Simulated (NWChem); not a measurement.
```
     SMILES  formula  geometry optimised at
-  --------  -------  ---------------------
A    CCCC#N    C4H7N          PBE0/def2-SVP
B  O=[Si]=O     SiO2          PBE0/def2-SVP
C    C=CC#C     C4H4          PBE0/def2-SVP
D  FC(Br)Br   CHBr2F          PBE0/def2-SVP
```

Q: Rank by dipole moment, lowest first, as NWChem gives it at B3LYP/6-31G*. Flexible species stand in one conformer each, which need not be the lowest.

A: B (0.00 D), C (0.32 D), D (1.23 D), A (4.03 D)
